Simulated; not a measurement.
`C[C@@H]1N[Si@@H]1F` + H₂ → `CC1N[SiH2]1` + H–F at 500 K and 1 bar (hydrogenolysis of the Si–F bond).

Gas-phase electronic energies from the program, PBE0-D4/def2-TZVP geometries. CBS: MP2 limit from def2 TZ/QZ plus the TZ coupled-cluster correction, frozen cores. This one scheme is used for every species.

```json
{"species": "`C[C@@H]1N[Si@@H]1F`", "CCSD(T)/CBS energy (Eh)": "-523.32566", "H − E (kJ/mol)": "258.6", "S (J/(mol·K))": "384.7"}
{"species": "H₂", "CCSD(T)/CBS energy (Eh)": "-1.17544", "H − E (kJ/mol)": "41.0", "S (J/(mol·K))": "145.5"}
{"species": "`CC1N[SiH2]1`", "CCSD(T)/CBS energy (Eh)": "-424.06056", "H − E (kJ/mol)": "267.7", "S (J/(mol·K))": "357.8"}
{"species": "H–F", "CCSD(T)/CBS energy (Eh)": "-100.39570", "H − E (kJ/mol)": "39.4", "S (J/(mol·K))": "188.7"}
```

H − E and S are ideal-gas, rigid-rotor, harmonic terms from PBE0-D4/def2-TZVP, for one conformer and one mirror image of each species. For small species the MP2-based limit differs from directly extrapolated CCSD(T) by up to some mEh (0.8 for H₂); such offsets cancel only in part. 1 Eh = 2625.50 kJ/mol, R = 8.31446 J/(mol·K).

Task: By hand: ΔE, ΔH, ΔS and ΔG.

Result: ΔE = (-424.06056) + (-100.39570) − (-523.32566) − (-1.17544) = 0.04484 Eh = 117.7 kJ/mol. Δ(H − E) = 267.7 + 39.4 − 258.6 − 41.0 = 7.5, so ΔH = 125.2 kJ/mol. ΔS = 357.8 + 188.7 − 384.7 − 145.5 = 16.3 J/(mol·K). ΔG = 125.2 − 500 × (16.3)/1000 = 117.0 kJ/mol.

Task: By hand: the equilibrium constant, and the temperature at which ΔG would vanish if ΔH and ΔS stayed fixed.

Result: log₁₀ K = −ΔG/(RT ln 10) = -12.2. ΔG = 0 at ΔH/ΔS = 7681 K, far beyond where these terms or the molecules hold.

ΔH outweighs TΔS. A doubt of 5 kJ/mol in ΔE shifts log₁₀ K by 0.5 here. Other conformers and mirror images would add mixing entropy, several J/(mol·K) or more a flexible species. These are equilibria of isolated gas molecules and say nothing of rates. Largest T1 diagnostic: 0.012 (customary marks: 0.02 for closed shells, 0.045 for open ones).

Wall-clock times of runs on species here (2 to 11 atoms): PBE0-D4/def2-TZVP relaxation (4 runs), 0.15 to 34 s each; PBE0-D4/def2-TZVP vibrational analysis (4 runs), 0.15 s to 3.3 min each. They ran on 2 to 4 threads of Arm Neoverse V1 (where recorded). Some hosts were shared, and the program was a development build.
